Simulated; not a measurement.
All-electron atom: Ra+ in [Rn] 7s1 (the NIST ground configuration).

Calculated with a radial shooting solver on a logarithmic mesh with Libxc functionals: Dirac Kohn-Sham, PBE, spin-unpolarised, spherical densities, finite nucleus; Fermi nuclear charge, rms radius 5.7211 fm.

Energy parts (eV):
part                       energy
total                  -681332.90
kinetic                 815241.44
electron-nucleus      -1741226.07
Hartree                 256662.45
exchange-correlation    -12010.72

Orbitals (lengths in bohr, moments of r in powers of bohr; r(max) is where P^2 peaks):
\begin{tabular}{lrrrrr}
orbital & occ. & eigenvalue (eV) & r(max) & <r^4> & small-component weight \\ \hline
1s1/2 & 2 & -103905.8 & 0.008784 & 2.478e-07 & 1.15e-01 \\
2s1/2 & 2 & -19082.12 & 0.05190 & 0.00003437 & 2.68e-02 \\
2p1/2 & 2 & -18387.26 & 0.03743 & 0.00001988 & 2.70e-02 \\
2p3/2 & 4 & -15312.31 & 0.04586 & 0.00003509 & 2.32e-02 \\
3s1/2 & 2 & -4736.775 & 0.1462 & 0.001227 & 9.14e-03 \\
3p1/2 & 2 & -4418.218 & 0.1357 & 0.001048 & 9.10e-03 \\
3p3/2 & 4 & -3718.297 & 0.1525 & 0.001588 & 8.00e-03 \\
3d3/2 & 4 & -3200.412 & 0.1177 & 0.001019 & 7.89e-03 \\
3d5/2 & 6 & -3055.245 & 0.1223 & 0.001150 & 7.60e-03 \\
4s1/2 & 2 & -1166.036 & 0.3265 & 0.02563 & 3.25e-03 \\
4p1/2 & 2 & -1023.951 & 0.3229 & 0.02641 & 3.15e-03 \\
4p3/2 & 4 & -845.7799 & 0.3561 & 0.03882 & 2.73e-03 \\
4d3/2 & 4 & -615.7334 & 0.3450 & 0.04217 & 2.52e-03 \\
4d5/2 & 6 & -582.6305 & 0.3548 & 0.04705 & 2.42e-03 \\
4f5/2 & 6 & -281.5402 & 0.3059 & 0.05618 & 2.07e-03 \\
4f7/2 & 8 & -273.3100 & 0.3103 & 0.05936 & 2.03e-03 \\
5s1/2 & 2 & -246.7402 & 0.6901 & 0.5089 & 9.82e-04 \\
5p1/2 & 2 & -193.8359 & 0.7143 & 0.6335 & 8.92e-04 \\
5p3/2 & 4 & -154.7714 & 0.7868 & 0.9485 & 7.52e-04 \\
5d3/2 & 4 & -77.8069 & 0.8678 & 1.846 & 5.66e-04 \\
5d5/2 & 6 & -72.2589 & 0.8930 & 2.098 & 5.36e-04 \\
6s1/2 & 2 & -40.3583 & 1.522 & 14.36 & 2.17e-04 \\
6p1/2 & 2 & -26.3565 & 1.689 & 25.38 & 1.66e-04 \\
6p3/2 & 4 & -20.6860 & 1.894 & 41.89 & 1.30e-04 \\
7s1/2 & 1 & -7.6917 & 3.836 & 631.8 & 3.35e-05 \\
\end{tabular}

The highest occupied level is 7s1/2 at -7.692 eV. Summed over all electrons, <r^2> = 79.31 bohr^2, which gives a Langevin (diamagnetic) susceptibility term of -62.8 x 10^-6 cm^3/mol. The electron density at the nucleus is 4.434e+06 e/bohr^3.

Timing: the calculation behind this needed 0.16 s of wall time on one thread (processor not recorded).
